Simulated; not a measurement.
Problem. These are the eigenvalues of the occupied orbitals of an atom or ion with whole-number occupations (hartree). Method: non-relativistic Kohn-Sham, PBE, spin-polarised, spherical densities, point nucleus; computed with a radial shooting solver on a logarithmic mesh with Libxc functionals.

| orbital | eigenvalue |
|---|---|
| 1s | -3445.524 |
| 2s | -593.1884 |
| 2p | -573.1713 |
| 3s | -147.6652 |
| 3p | -137.9565 |
| 3d | -119.8251 |
| 4s | -36.48907 |
| 4p | -32.07226 |
| 4d | -23.86008 |
| 4f | -12.54920 |
| 5s | -8.00174 |
| 5p | -6.34928 |
| 5d | -3.50133 |
| 6s | -1.46295 |
| 6p | -1.00636 |
| 7s | -0.31101 |

Which element is it, and in what charge state? The configuration may be excited. Open shells, if any, are filled with parallel spins first.

Solution. Z = 89, actinium, charge +1: Ac+ in [Rn] 7s2. The list shows which subshells hold electrons but not how many an open one holds; the 1s level, -3445.5 hartree, gives Z - s = 83.0 by -(Z - s)^2/2, which with screening narrows Z to a few neighbours, and the depths of the outer levels then fix element, charge and occupations together.

The run behind this took 0.24 s (wall time) on one thread (processor not recorded).
